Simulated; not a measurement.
Reaction (atomization): `OC(F)[SiH2]S` → C• + F• + 5 H• + O• + S• + Si•

Program: an electronic-structure code. Geometries: PBE0-D4/def2-TZVP. ΔE: electronic, gas phase. CBS: MP2 limit from def2 TZ/QZ plus the TZ coupled-cluster correction, frozen cores. This one scheme is used for every species, atoms too. DFT in def2-TZVPP. Open shells (•) are unrestricted, without spin–orbit coupling. Spin–orbit coupling would lower the free atoms: a little for C, F, O, S, Si. One conformer a species, not always the lowest.

CCSD(T)/CBS gives +3427.6 kJ/mol.

Task: Another level gave +3440.9 kJ/mol. Which?
A. PBE/def2-TZVPP
B. ωB97M-V/def2-TZVPP
C. CCSD(T)/def2-TZVPP
D. PBE0/def2-TZVPP

Result: B. ωB97M-V 3440.9, PBE0 3393.2, CCSD(T)/def2-TZVPP 3321.7, PBE 3472.6 kJ/mol.

Largest T1 diagnostic among the species: 0.012.

From PBE to PBE0 (25 % exact exchange), in def2-TZVPP and without D4, ΔE moves by −79.3 kJ/mol: exact exchange takes away binding that semilocal exchange gives to molecules. The D4 term adds +36.2 kJ/mol with B3LYP and +18.9 kJ/mol with PBE0; it sums over pairs of atoms, weighted by their polarisabilities, and B3LYP, whose exchange is more repulsive, gets the larger term. In def2-TZVPP, CCSD(T) changes the Hartree–Fock value by +936.1 kJ/mol (the triples alone add +59.4 kJ/mol) and MP2 changes it by +1001.5 kJ/mol; breaking electron pairs costs correlation energy, which Hartree–Fock lacks.

B3LYP here is the variant with VWN-RPA as its local correlation; programs differ in this.

For atomizations the MP2-based limit and the directly extrapolated one differ by several kJ/mol either way, and by 10 to 25 for some Ge, Se and Sn compounds, so smaller differences from it don't rank the levels.

Wall-clock times of runs on species here (10 atoms): PBE0-D4/def2-TZVPP single point, 2.5 s; wB97M-V/def2-TZVPP single point, 9.5 s; PBE0-D4/def2-TZVP relaxation, 30 s; CCSD(T)/def2-TZVPP single point, 2.1 min. They ran on 4 threads of Arm Neoverse V2. The hosts were shared with other jobs. The program was a development build.
